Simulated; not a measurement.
Reaction (ligand exchange at the Si–C bond): `C[SiH](F)Cl` + H–F → `F[SiH](F)Cl` + CH₄

Isolated molecules relaxed with PBE0-D4/def2-TZVP; ΔE leaves out vibrations. CCSD(T)/CBS adds triple-zeta CCSD(T) − MP2 to the extrapolated MP2 energy (def2 sets, frozen cores). This one scheme is used for every species. Functionals use def2-TZVPP. B3LYP here is the variant with VWN-RPA as its local correlation; programs differ in this. HSE06 is defined as in plane-wave codes.

| level | ΔE (kJ/mol) | difference from CCSD(T)/CBS |
| --- | --- | --- |
| LDA (SPW92) | -134.9 | 7.5 |
| PBE-D4 | -134.6 | 7.8 |
| r2SCAN-D4 | -148.7 | -6.3 |
| B97M-V | -153.9 | -11.5 |
| PBE0-D4 | -135.7 | 6.7 |
| B3LYP-D4 | -147.4 | -5.0 |
| r2SCANh-D4 | -147.8 | -5.4 |
| r2SCAN0-D4 | -146.6 | -4.2 |
| HSE06-D4 | -135.6 | 6.8 |
| BHLYP-D4 | -152.0 | -9.6 |
| CAM-B3LYP-D4 | -151.3 | -8.9 |
| ωB97X-V | -144.8 | -2.4 |
| ωB97M-V | -144.7 | -2.3 |
| B2PLYP | -151.6 | -9.2 |
| PBE | -138.1 | 4.3 |
| revPBE | -138.7 | 3.7 |
| BLYP | -153.3 | -10.9 |
| r2SCAN | -149.7 | -7.3 |
| PBE0 | -138.8 | 3.6 |
| r2SCANh | -148.9 | -6.5 |
| r2SCAN0 | -147.8 | -5.4 |
| HSE06 | -138.5 | 3.9 |
| BHLYP | -156.7 | -14.3 |
| CAM-B3LYP | -154.5 | -12.1 |
| LC-ωPBE | -141.4 | 1.0 |
| RPA@PBE/def2-TZVPP | -144.4 | -2.0 |
| HF/def2-SVP | -148.5 | -6.1 |
| CCSD/def2-SVP | -143.5 | -1.1 |
| CCSD(T)/def2-SVP | -142.7 | -0.3 |
| HF/def2-TZVPP | -164.1 | -21.7 |
| MP2/def2-TZVPP | -144.0 | -1.6 |
| SCS-MP2/def2-TZVPP | -149.0 | -6.6 |
| CCSD/def2-TZVPP | -146.7 | -4.3 |
| CCSD(T)/def2-TZVPP | -144.5 | -2.1 |
| HF/def2-QZVPP | -166.3 | -23.9 |
| MP2/def2-QZVPP | -143.5 | -1.1 |
| SCS-MP2/def2-QZVPP | -148.5 | -6.1 |
| HF/CBS(def2) | -166.6 | -24.2 |
| MP2/CBS(def2) | -141.8 | 0.6 |
| CCSD/CBS(def2) | -144.6 | -2.2 |
| CCSD(T)/CBS | -142.4 | 0 |

Task: What do rigid-rotor, harmonic-oscillator terms from PBE0-D4/def2-TZVP frequencies (298.15 K, 1 bar) make of the CCSD(T)/CBS value? (Estimate.)

Result: Computed: ΔZPE = +4.5 kJ/mol, ΔH = -139.5 kJ/mol, ΔS = -6 J/(mol·K), ΔG = -137.7 kJ/mol.

Largest T1 diagnostic among the species: 0.011.

From BLYP to BHLYP (50 % exact exchange), in def2-TZVPP and without D4, ΔE moves by −3.4 kJ/mol. Leaving LDA and LC-ωPBE aside and taking each functional with its dispersion term where it has one, the values, not all of them listed here, spread over 22.1 kJ/mol, from B97M-V to revPBE-D4. LDA lies +3.2 kJ/mol from PBE without D4. The D4 term adds +5.6 kJ/mol with B3LYP and +3.1 kJ/mol with PBE0; it sums over pairs of atoms, weighted by their polarisabilities, and B3LYP, whose exchange is more repulsive, gets the larger term.

CCSD(T)/CBS has its own doubt, a few kJ/mol and more with outer-core shells, so smaller differences from it don't rank the levels.

Wall times of runs on species here (2 to 8 atoms): CCSD(T)/def2-SVP single point (4 runs), 0.15 to 2.2 s each; BHLYP-D4/def2-TZVPP single point (4 runs), 0.2 to 3.8 s each; B3LYP-D4/def2-TZVPP single point (4 runs), 0.25 to 4.8 s each; HSE06-D4/def2-TZVPP single point, 3.8 s; wB97M-V/def2-TZVPP single point (4 runs), 0.55 to 14 s each; PBE0-D4/def2-TZVP vibrational analysis (4 runs), 1.2 s to 1.7 min each. They ran on 2 threads (processor not recorded). The program was a development build.
